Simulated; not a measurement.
Reaction (ligand exchange at a B–C bond): `CB(F)CO` + `BNC` → `BN(C)B(C)F` + CH₃OH

Computed with an electronic-structure code on PBE0-D4/def2-TZVP structures; ΔE is electronic, products minus reactants. CCSD(T)/CBS adds triple-zeta CCSD(T) − MP2 to the extrapolated MP2 energy (def2 sets, frozen cores). This one scheme is used for every species. Functionals use def2-TZVPP. B3LYP here is the variant with VWN-RPA as its local correlation; programs differ in this. HSE06 is defined as in plane-wave codes. Each species was taken in one conformer, which may not be the lowest.

`CB(F)CO`:

Z-matrix (Å, degrees):
```
C
B 1 1.563
H 1 1.095 2 110.0
H 1 1.095 2 109.8 3 -116.2
H 1 1.091 2 114.0 3 122.1
F 2 1.328 1 118.3 3 56.7
C 2 1.569 1 122.7 3 -123.3
O 7 1.410 2 113.2 1 -179.6
H 7 1.105 2 107.1 1 -55.4
H 7 1.105 2 107.0 1 56.4
H 8 0.959 7 108.8 2 -179.9
```

`BNC`:

Cartesian coordinates in Å:
```
B 0.579 0.909 0.906
N 0.087 0.427 -0.293
C -0.474 -0.881 -0.538
H 0.557 0.198 1.870
H 1.014 2.024 0.945
H 0.104 1.023 -1.106
H -0.455 -1.454 0.389
H -1.511 -0.816 -0.880
H 0.099 -1.429 -1.292
```

`BN(C)B(C)F`:

Z-matrix (Å, degrees):
```
C
N 1 1.465
H 1 1.089 2 109.4
H 1 1.091 2 111.0 3 -120.2
H 1 1.092 2 111.0 3 120.2
B 2 1.439 1 116.8 3 -180.0
B 2 1.408 1 119.9 3 0.1
C 6 1.560 2 127.9 1 -180.0
F 6 1.342 2 115.2 1 -0.1
H 7 1.192 2 120.2 1 -180.0
H 7 1.198 2 119.0 1 0.0
H 8 1.087 6 115.1 2 -1.2
H 8 1.095 6 109.2 2 -123.8
H 8 1.095 6 109.1 2 121.1
```

CH₃OH:

Cartesian coordinates in Å:
```
C -0.170 -0.038 -0.311
O -0.035 0.153 1.079
H -1.238 -0.037 -0.532
H 0.246 -0.998 -0.643
H 0.299 0.767 -0.891
H 0.898 0.154 1.297
```

```csv
level,ΔE (kJ/mol),difference from CCSD(T)/CBS
LDA (SPW92),-82.1,10.0
PBE-D4,-80.1,12.0
revPBE-D4,-82.1,10.0
BLYP-D4,-85.1,7.0
r2SCAN-D4,-86.4,5.7
B97M-V,-87.2,4.9
PBE0-D4,-84.8,7.3
B3LYP-D4,-88.1,4.0
r2SCANh-D4,-87.6,4.5
r2SCAN0-D4,-89.3,2.8
HSE06-D4,-84.7,7.4
BHLYP-D4,-93.4,-1.3
CAM-B3LYP-D4,-88.3,3.8
ωB97X-V,-87.0,5.1
B2PLYP,-88.2,3.9
PBE-QIDH,-90.2,1.9
PBE,-76.7,15.4
revPBE,-73.0,19.1
BLYP,-77.9,14.2
r2SCAN,-85.4,6.7
PBE0,-81.8,10.3
B3LYP,-82.6,9.5
r2SCANh,-86.5,5.6
r2SCAN0,-88.1,4.0
HSE06,-81.7,10.4
BHLYP,-89.0,3.1
LC-ωPBE,-81.5,10.6
RPA@PBE/def2-TZVPP,-92.5,-0.4
HF/def2-SVP,-95.1,-3.0
MP2/def2-SVP,-96.3,-4.2
CCSD/def2-SVP,-92.6,-0.5
HF/def2-TZVPP,-93.0,-0.9
MP2/def2-TZVPP,-95.8,-3.7
CCSD/def2-TZVPP,-91.9,0.2
CCSD(T)/def2-TZVPP,-92.5,-0.4
HF/def2-QZVPP,-93.4,-1.3
MP2/def2-QZVPP,-95.7,-3.6
SCS-MP2/def2-QZVPP,-94.6,-2.5
HF/CBS(def2),-93.4,-1.3
MP2/CBS(def2),-95.3,-3.2
CCSD(T)/CBS,-92.1,0
```

Largest T1 diagnostic among the species: 0.012.

From BLYP to BHLYP (50 % exact exchange), in def2-TZVPP and without D4, ΔE moves by −11.2 kJ/mol. Leaving LDA and LC-ωPBE aside and taking each functional with its dispersion term where it has one, the values spread over 13.2 kJ/mol, from BHLYP-D4 to PBE-D4. LDA lies −5.5 kJ/mol from PBE without D4. The D4 term adds −5.5 kJ/mol with B3LYP and −3.1 kJ/mol with PBE0; it sums over pairs of atoms, weighted by their polarisabilities, and B3LYP, whose exchange is more repulsive, gets the larger term.

CCSD(T)/CBS has its own doubt, a few kJ/mol and more with outer-core shells, so smaller differences from it don't rank the levels.

Wall-clock times of runs on species here (6 to 14 atoms): revPBE-D4/def2-TZVPP single point (4 runs), 0.75 to 2.9 s each on 2 to 4 threads; BHLYP-D4/def2-TZVPP single point (4 runs), 0.85 to 4 s each on 2 to 4 threads; B3LYP-D4/def2-TZVPP single point (4 runs), 1.1 to 6.5 s each on 2 to 4 threads; r2SCAN-D4/def2-TZVPP single point (4 runs), 1.5 to 6.5 s each on 2 to 4 threads; PBE0-D4/def2-TZVP relaxation (4 runs), 4.7 s to 1.9 min each on 2 to 4 threads; CCSD(T)/def2-QZVPP single point, 87 s on 2 threads. They ran on Arm Neoverse V1 or Arm Neoverse V2 (where recorded). Some hosts were shared with other jobs. The program was a development build.
